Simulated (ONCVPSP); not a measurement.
Building the ONCV potential for plutonium (PBEsol, scalar-relativistic).

ONCVPSP 4.0.1 input, shortened (lines: element, Z, core and valence counts, functional; n l f; lmax; l rc ep ncon nbas qcut; lloc lpopt rc5 dvloc0; l nproj debl; icmod fcfact rcfact), PBEsol, scalar-relativistic:

```
  Pu 94.00   13    4  -116133      upf
    1    0    2.00
    2    0    2.00
    2    1    6.00
    3    0    2.00
    3    1    6.00
    3    2   10.00
    4    0    2.00
    4    1    6.00
    4    2   10.00
    4    3   14.00
    5    0    2.00
    5    1    6.00
    5    2   10.00
    5    3    6.00
    6    0    2.00
    6    1    6.00
    7    0    1.00
    3
    0    2.05    0.00    3    6    6.30
    1    2.15    0.00    4    8    6.60
    2    2.25    0.10    4    8    5.00
    3    1.40    0.00    3    8   14.10
    4    5    0.95    0.00
    0    2    3.60
    1    2    3.20
    2    2    2.70
    3    2    1.40
    4    0.60    0.00
```

In the d channel the program set the typed energies aside and used 0.050, 2.750 Ha.

All-electron outer shells of the reference configuration (PBEsol, scalar-relativistic, ld1.x):

```csv
shell,level (eV),outermost node (bohr),outermost maximum (bohr)
6s,-55.30,0.75,1.29
6p,-28.64,0.85,1.56
7s,-8.93,1.69,3.30
5f,-8.15,0.42,0.99
```

Question: Estimate the cutoffs (Ha) at which the residual kinetic energy of the hardest occupied pseudo-wave falls to 1 and 0.1 mHa per electron.

Answer: 61 Ha and 70 Ha.

Question: What does a ghost test show?

Answer: Ghosts flagged at negative energy: s at -539.0 eV, p at -201.6 eV; GHOST(+) flagged for d at 4.7 eV, s at 150.5 eV. A true bound ghost makes a file unfit for plane-wave use.

Question: Which valence shell sets the plane-wave cutoff?

Answer: 5f: 61 Ha for 1 mHa per electron, against 14 Ha for 6p.

Question: Tests: 5f6 6s2 6p6 7s2; 5f6 6s2 6p6 7s0; 5f5 6s2 6p6 7s0; 5f6 6s2 6p5 7s2. Which has the largest error in its energy relative to the reference configuration, and how large is it?

Answer: 5f6 6s2 6p5 7s2, with -53 meV (all-electron minus pseudo) on +20.57 eV.

Time and hardware: the ONCVPSP run behind this took 13 s of wall time on one thread (processor not recorded).
